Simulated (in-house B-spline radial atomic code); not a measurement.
Whole-atom quantities along the 88-electron series, configuration [Xe] 4f14 5d10 5f8 6s2. Breit and QED terms are first order and not part of the total energy; the density at the nucleus is averaged over the nuclear charge. Computed with a B-spline radial code for spherical atoms: Dirac-Hartree-Fock, average of the configuration, finite nuclei.

For ions that NIST doesn't list, the configuration is carried over from the isoelectronic series.

| ion | Z | E/Z² (Eh) | Σ<r²> (bohr²) | n(0)/Z³ (bohr⁻³) | Lamb diamagnetic shielding (ppm) | repulsion over attraction | Breit energy (eV) | vacuum polarisation (eV) | Dirac less non-relativistic energy (Eh) |
| --- | --- | --- | --- | --- | --- | --- | --- | --- | --- |
| Lr15+ | 103 | -3.5478 | 20.082 | 12.265 | 17139.2 | 0.12335 | 1512.41 | -437.38 | -4149.12 |
| Rf16+ | 104 | -3.5699 | 19.122 | 12.972 | 17466 | 0.12197 | 1569.14 | -466.57 | -4356.27 |
| Db17+ | 105 | -3.5923 | 18.24 | 13.73 | 17800.3 | 0.12057 | 1627.74 | -497.85 | -4572.82 |
| Sg18+ | 106 | -3.6149 | 17.425 | 14.541 | 18142.6 | 0.11916 | 1688.28 | -531.37 | -4799.22 |
| Bh19+ | 107 | -3.6377 | 16.669 | 15.411 | 18493.4 | 0.11775 | 1750.85 | -567.32 | -5035.92 |
| Hs20+ | 108 | -3.6608 | 15.967 | 16.375 | 18853.6 | 0.11632 | 1815.55 | -606.06 | -5283.69 |
| Mt21+ | 109 | -3.6841 | 15.312 | 17.265 | 19221.3 | 0.11489 | 1882.28 | -646.85 | -5541.46 |
| Ds22+ | 110 | ? | ? | ? | ? | ? | ? | ? | ? |
| Rg23+ | 111 | -3.7316 | 14.126 | 19.428 | 19989.7 | 0.11199 | 2022.87 | -738.74 | -6094.55 |
| Cn24+ | 112 | ? | ? | ? | ? | ? | ? | ? | ? |
| Fl26+ | 114 | -3.8053 | 12.603 | 23.295 | 21228.9 | 0.10757 | 2252.73 | -904.17 | -7023.25 |
| Mc27+ | 115 | -3.8307 | 12.151 | 24.85 | 21669.2 | 0.10607 | 2334.99 | -968.47 | -7362.68 |
| Lv28+ | 116 | -3.8565 | 11.724 | 26.446 | 22122.8 | 0.10457 | 2420.17 | -1037.23 | -7717.19 |
| Ts29+ | 117 | ? | ? | ? | ? | ? | ? | ? | ? |
| Og30+ | 118 | -3.9094 | 10.937 | 30.143 | 23079.5 | 0.10153 | 2600.36 | -1192.46 | -8478.43 |

Task: Fill in the row of Ds22+.

Result: E/Z² (Eh): -3.7077; Σ<r²> (bohr²): 14.7; n(0)/Z³ (bohr⁻³): 18.265; Lamb diamagnetic shielding (ppm): 19599.5; repulsion over attraction: 0.11345; Breit energy (eV): 1951.33; vacuum polarisation (eV): -690.89; Dirac less non-relativistic energy (Eh): -5811.4.

Task: Fill in the row of Cn24+.

Result: E/Z² (Eh): -3.7558; Σ<r²> (bohr²): 13.587; n(0)/Z³ (bohr⁻³): 20.619; Lamb diamagnetic shielding (ppm): 20390.4; repulsion over attraction: 0.11053; Breit energy (eV): 2096.83; vacuum polarisation (eV): -789.85; Dirac less non-relativistic energy (Eh): -6390.18.

Task: Fill in the row of Ts29+.

Result: E/Z² (Eh): -3.8827; Σ<r²> (bohr²): 11.32; n(0)/Z³ (bohr⁻³): 28.224; Lamb diamagnetic shielding (ppm): 22592.8; repulsion over attraction: 0.10306; Breit energy (eV): 2508.59; vacuum polarisation (eV): -1111.85; Dirac less non-relativistic energy (Eh): -8088.99.

Task: With what power of Z does the column «vacuum polarisation (eV)» change over this range?

Result: A fit of the logarithm of its size against log Z from Z = 103 to 118 has slope 7.37.

Timing: 30 timed runs behind this needed 0.07 to 3.4 s of wall time each (median 0.62 s), on one thread (processor not recorded).
